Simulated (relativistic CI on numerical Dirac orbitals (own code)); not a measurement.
# Hs XXII: q coefficients and field-shift factors

Method of calculation: Dirac-Coulomb-Breit CI, KLI orbitals optimised for each configuration, derivatives by finite differences, unscaled Slater integrals, QED left out (own radial code, finite nucleus).

Configuration list (outside the closed core [Xe] 4f14 5d10 6s2): 5f⁷. The list is cut by size and lacks configurations that can hold low levels.

With x = (α/α₀)² − 1 an excitation energy changes as ω = ω₀ + qx; K = 2q/ω₀ is the relative enhancement. Terms are leading LS components, so labels can repeat. The field-shift factor is F = δν/δ⟨r²⟩ for the transition from the lowest level.

Lowest level 5f⁷ ⁸S°7/2.

| Level | ω₀ (cm⁻¹) | q (cm⁻¹) | K | F (GHz/fm²) |
| --- | --- | --- | --- | --- |
| 5f⁷ ⁸S°7/2 | 28471.8 | -464.4 | -0.0326 | 3.55 |
| 5f⁷ ⁶D°5/2 | 48444.4 | 11070 | 0.457 | 13.7 |
| 5f⁷ ⁴H°9/2 | 50997.4 | 7326 | 0.287 | 11.7 |
| 5f⁷ ⁶I°7/2 | 54774.9 | 22870 | 0.835 | 22.3 |
| 5f⁷ ⁴K°17/2 | 57891.7 | 10060 | 0.347 | 14.6 |
| 5f⁷ ⁶P°3/2 | 59923.7 | 21310 | 0.711 | 21.9 |
| 5f⁷ ⁶I°11/2 | 61930.6 | 13780 | 0.445 | 17.4 |
| 5f⁷ ⁶I°13/2 | 65348.7 | 14340 | 0.439 | 18.3 |
| 5f⁷ ⁶I°9/2 | 68167.7 | 17600 | 0.516 | 20.7 |
| 5f⁷ ⁶I°15/2 | 69788.2 | 22180 | 0.636 | 24 |
| 5f⁷ ⁴D°7/2 | 72332.5 | 22620 | 0.625 | 24.5 |
| 5f⁷ ⁶D°5/2 | 76440.1 | 19620 | 0.513 | 23.1 |
| 5f⁷ ⁶G°11/2 | 79479.4 | 14740 | 0.371 | 20.4 |

At this charge energies of transitions that change n are usually good to better than 1 %, and those within a shell (Δn = 0) to a few per cent. Terms inside the open d or f shell come out 10 to 20 % too wide with unscaled integrals.
